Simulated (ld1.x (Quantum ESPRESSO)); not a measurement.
## At (Z = 85), TM: configuration errors across variants

ld1.x (Quantum ESPRESSO) 7.5 input, shortened:

```
&input
   title='At', zed=85., rel=1, dft='PBE', iswitch=3,
   config='[Xe] 4f14 5d10 6s2 6p5'
 /
 &inputp
   pseudotype=2, tm=.true., lloc=1,
   nlcc=.true.
 /
3
6S  1  0   2.00   0.00  1.30  1.30  0.0
5D  3  2  10.00   0.00  1.90  1.90  0.0
6P  2  1   5.00   0.00  1.65  1.65  0.0
 &test
   configts(1)='5d10 6s2 6p5'
 /
```

All-electron excitation energies from the reference (eV): (1) 5d10 6s2 6p4 10.484; (2) 5d10 6s2 6p3 29.187; (3) 5d10 6s2 6p2 56.813; (4) 5d10 6s1 6p5 24.023; (5) 5d9 6s2 6p6 34.747; (6) 5d10 6s2 6p1 93.928; (7) 5d10 6s1 6p6 12.865.

The default core radius of the base comes out at 0.78 bohr.

A true bound ghost makes a file unfit for plane-wave use even where its test errors are small: the radial tests pick states by their node count and pass the ghost by.

Errors AE − PS in meV (a dash: test not solved or not reliable):

```csv
change,(1),(2),(3),(4),(5),(6),(7),bound ghosts
base,+0.1,+8.6,+19,0.0,-62,+2.0,-17,s
core correction a·sin(br)/r model core inside 0.68 bohr,0.0,+8.5,+19,-1.0,-62,+1.9,-18,s
core correction a·sin(br)/r model core inside 0.92 bohr,+0.1,+8.7,+19,+1.3,-63,+2.2,-16,s
core correction a·sin(br)/r model core inside 1.08 bohr,+0.1,+8.7,+20,+3.6,-62,+2.5,-13,s
core correction a·sin(br)/r model core inside 1.30 bohr,+0.1,+8.8,+20,+11,-49,+3.4,-5.6,s
core correction a·sin(br)/r model core inside 1.54 bohr,+0.2,+9.4,+21,+32,-27,+6.8,+17,s
```

Question: Give the same row for: core correction none.

Answer: +0.4, +11, +28, +69, -6.7, +31, +56; bound ghosts: s.

Run times: 7 timed runs behind this took 1.5 to 1.6 s of wall time each (median 1.5 s), on one thread (processor not recorded).
